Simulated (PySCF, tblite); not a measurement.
Isomers of C5H5NO2Si, one GFN2-xTB conformer each. Single-point energies are computed at PBE0/pcSseg-1 (PySCF, gas phase, no added dispersion term), electronic only.

Question: Rank them by PBE0/pcSseg-1 energy, lowest first (kcal/mol).
A. `[CH:1]#[C:2][C@@H:3]([C:4]#[N:5])[C:6](=[O:7])[O:8][SiH3:9]` with C2–C3–C6–O7 112°, C3–C6–O8–Si9 -179°
B. `[N:1]#[C:2][C@H:3]1[CH2:4][C:5](=[O:6])[SiH2:7][C:8]1=[O:9]` with C2–C3–C4–C5 79°, C3–C4–C5–O6 -158°, C4–C5–Si7–C8 -4°, C5–Si7–C8–O9 164°
C. `[CH:1]#[C:2]/[CH:3]=[C:4](\[C:5]#[N:6])[O:7][SiH2:8][OH:9]` with C3–C4–O7–Si8 -177°, C4–O7–Si8–O9 -176°, O7–Si8–O9–H -40°

Answer: C (0.0), B (5.1), A (13.6).

As drawn, the lowest has an O–H bond and a C=C bond outside aromatic rings, which the highest lacks; the highest has a C=O bond and a C(=O)–O unit, which the lowest lacks. GFN2-xTB itself gives, in the same order: 0.0, 41.3, 14.2. Both levels put the same isomer lowest; measured from each level's own lowest isomer, the values differ by up to 36.2 kcal/mol (N#C[C@H]1CC(=O)[SiH2]C1=O: 41.3 against 5.1).

Question: Which frontier levels, dipoles and rotational constants go with these structures?

Answer: 
```
                    SMILES  HOMO (eV, PBE0/pcSseg-1)  LUMO (eV)  dipole (D)       A, B, C (MHz)
     C#C/C=C(\C#N)O[SiH2]O                     -7.15      -2.09        3.22  3427, 704.9, 589.3
 N#C[C@H]1CC(=O)[SiH2]C1=O                     -7.20      -2.65        3.26   1777, 1344, 987.4
C#C[C@@H](C#N)C(=O)O[SiH3]                     -8.50      -0.92        3.08  1934, 966.0, 849.8
```

Question: What happens when harmonic zero-point energies from GFN2-xTB frequencies are added?

Answer: 
```tsv
SMILES	ZPE (kcal/mol)	electronic (kcal/mol)	with ZPE (kcal/mol)
C#C/C=C(\C#N)O[SiH2]O	52.1	0.0	0.0
N#C[C@H]1CC(=O)[SiH2]C1=O	54.3	5.1	7.3
C#C[C@@H](C#N)C(=O)O[SiH3]	51.4	13.6	12.9
```

The zero-point energies span 2.9 kcal/mol. The order is unchanged.

Question: As an exercise, what shares would exp(−E/RT) give at 2000 K from these electronic energies alone (no entropy, no degeneracies)?

Answer: RT = 3.974 kcal/mol: C#C/C=C(\C#N)O[SiH2]O 76.5 %, N#C[C@H]1CC(=O)[SiH2]C1=O 21.1 %, C#C[C@@H](C#N)C(=O)O[SiH3] 2.5 %.

Wall times with 14 atoms in the input: PBE0/pcSseg-1 NMR shielding in PySCF (3 runs), 20 to 86 s each. They ran on one thread of various Arm Neoverse and Intel Xeon processors. The hosts were shared with other jobs.
